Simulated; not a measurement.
Results of a calculation; reference values are marked as such.
Exchange energies: the exact (Fock) value of the Kohn-Sham orbitals and density-functional approximations, in hartree. Species: Rb+ [Kr]; Ra2+ [Rn]; No2+ [Rn] 5f14; O4+ [He] 2s2; No [Rn] 5f14 7s2. Code: a radial shooting solver on a logarithmic mesh with Libxc functionals. Model: non-relativistic Kohn-Sham, LDA (Slater exchange, Perdew-Wang correlation), spin-polarised, spherical densities, point nucleus. Every spin shell is full or empty, so the densities are truly spherical. Functionals are evaluated on that one density, not self-consistently.

[
 {"functional": "exact", "Rb+": "-97.6457", "Ra2+": "-401.012", "No2+": "-511.399", "O4+": "-5.91928", "No": "-511.608"},
 {"functional": "LDA", "Rb+": "-92.308", "Ra2+": "-386.23", "No2+": "-494.23", "O4+": "-5.1687", "No": "-494.47"},
 {"functional": "PBEsol", "Rb+": "-95.206", "Ra2+": "-393.91", "No2+": "-503.30", "O4+": "-5.6110", "No": "-503.54"},
 {"functional": "revPBE", "Rb+": "-97.416", "Ra2+": "-399.81", "No2+": "-510.27", "O4+": "-5.9352", "No": "-510.51"},
 {"functional": "PW86", "Rb+": "-97.656", "Ra2+": "-399.15", "No2+": "-509.19", "O4+": "-5.9641", "No": "-509.45"},
 {"functional": "SOGGA", "Rb+": "-95.189", "Ra2+": "-393.88", "No2+": "-503.27", "O4+": "-5.6027", "No": "-503.51"},
 {"functional": "revTPSS", "Rb+": "-96.849", "Ra2+": "-397.27", "No2+": "-507.07", "O4+": "-5.9376", "No": "-507.30"},
 {"functional": "r2SCAN", "Rb+": "-97.628", "Ra2+": "-400.07", "No2+": "-510.34", "O4+": "-5.8929", "No": "-510.56"},
 {"functional": "Tao-Mo", "Rb+": "-96.983", "Ra2+": "-397.52", "No2+": "-507.37", "O4+": "-5.9600", "No": "-507.61"},
 {"functional": "MVS", "Rb+": "-97.695", "Ra2+": "-401.12", "No2+": "-511.67", "O4+": "-5.8818", "No": "-511.88"}
]

Run times: 5 timed runs behind this took 0.13 to 0.81 s of wall time each (median 0.48 s), on one thread of Intel Xeon Platinum 8259CL. The hosts were shared with other jobs.
